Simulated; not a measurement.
Ionisation ladder of selenium, from Se I to Se VIII. Each ion is in the ground configuration listed by NIST, and IE = E(next ion) - E(this ion). All-electron calculation, Dirac Kohn-Sham, PBE, spin-unpolarised, spherical densities, finite nucleus; open shells fill j = l - 1/2 first; Fermi nuclear charge, rms radius 4.14 fm. Program: a radial shooting solver on a logarithmic mesh with Libxc functionals.

species      configuration  E (hartree)  IE, Delta-SCF (eV)  IE, NIST (eV)       kind  error (eV)
Se I     [Ar] 3d10 4s2 4p4  -2430.10258              10.657          9.752       exp.      +0.905
Se II    [Ar] 3d10 4s2 4p3  -2429.71094              20.110          21.20       exp.      -1.086
Se III   [Ar] 3d10 4s2 4p2  -2428.97191              31.166          31.70       exp.      -0.531
Se IV    [Ar] 3d10 4s2 4p1  -2427.82659              42.586         42.947       exp.      -0.361
Se V         [Ar] 3d10 4s2  -2426.26158              68.570           68.3  semi-emp.      +0.270
Se VI        [Ar] 3d10 4s1  -2423.74166              82.667          81.83       exp.      +0.837
Se VII           [Ar] 3d10  -2420.70369              155.27         155.33       exp.        -0.1
Se VIII           [Ar] 3d9  -2414.99755              188.17            184     theory        +4.2

Reference values: NIST Atomic Spectra Database (exp. = measured, semi-emp. = semi-empirical, theory = theoretical value adopted there). Errors are taken from the NIST values before rounding. The ionisation energy per charge of the ion left behind rises most, in proportion, at Se VII ([Ar] 3d10), from 13.778 to 22.182 eV. Against the entries that are not theoretical the mean signed error is +0.4 % and the largest +9.3 %. Spin polarisation and multiplet splitting are left out, so open shells lie too high by an amount that depends on their filling.

Beside tabulated values, note that spin-unpolarised runs miss the spin-polarisation part of the exchange energy of open shells.

Timing: 9 timed runs behind this took 0.08 to 3.7 s of wall time each (median 0.1 s), on one thread (processor not recorded).
